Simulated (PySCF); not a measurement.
Run record: geometry optimisation, `O=CC1=CC(C(F)F)=CC=C1`.

Method: PBE0-D3(BJ)/def2-SVP geometry optimisation, gas phase (PySCF 2.14.0). Start geometry: GFN2-xTB. The command runs a driver script over a list of jobs; the input below is this job's line of settings and its coordinates in Å.

Command:
```bash
OMP_NUM_THREADS=1 python probes_run.py task.json out
```

Input:
```
{"job": {"xc": "PBE0", "basis": "def2-SVP", "d3": "d3bj", "grid": 1, "shake": 0.01, "kind": "geom"}, "charge": 0, "multiplicity": 1}
O     -2.310180    -2.579770    -0.372610
C     -2.452050    -1.376050    -0.192880
C     -1.348610    -0.425860    -0.067010
C     -1.531170     0.936540     0.145400
C     -0.506350     1.806080     0.260250
C      0.793370     1.349840     0.186640
C      1.049830    -0.012020    -0.017640
C      2.477930    -0.492970    -0.095840
F      3.103430    -0.283430     1.107840
F      3.166250     0.190430    -1.011980
C     -0.026310    -0.895320    -0.133620
H     -3.438610    -0.898230    -0.095920
H     -2.609070     1.304470     0.204490
H     -0.701550     2.867200     0.438190
H      1.626790     2.013210     0.284530
H      2.543450    -1.555060    -0.324100
H      0.146360    -1.937210    -0.305560
```

Output:
```
step   0  E = -582.31421868  max force = 0.073789
step   1  E = -582.31934174  max force = 0.010840
step   2  E = -582.31998660  max force = 0.014713
step   3  E = -582.32078625  max force = 0.003519
step   4  E = -582.32010400  max force = 0.012782
step   5  E = -582.32062830  max force = 0.007956
step   6  E = -582.32093545  max force = 0.002683
step   7  E = -582.32101826  max force = 0.001181
step   8  E = -582.32108610  max force = 0.001249
step   9  E = -582.32108540  max force = 0.001548
step  10  E = -582.32108861  max force = 0.001024
step  11  E = -582.32110524  max force = 0.000503
step  12  E = -582.32112454  max force = 0.000494
step  13  E = -582.32113737  max force = 0.000439
optimisation converged
```

Energies in Eh; «max force» is the largest Cartesian gradient component in Eh/bohr.

At which steps does the energy rise by more than 1e-5 Eh?

At step 4 (+0.68 mEh).

Give the first gradient maximum in eV/Å.

With 1 Eh/bohr = 51.422 eV/Å, 3.794 eV/Å.

Summary of the converged run: final energy -582.32114 Eh after 13 steps; dipole 2.55 D.

How long does this job take on one thread of an Intel Xeon Platinum 8488C, shared host? And the peak memory of the process?

About 3.7 min, with 0.78 GiB resident at the peak, the Python interpreter and its libraries included.
Labels such as C1 count atoms from 1, the log's own numbers from 0.
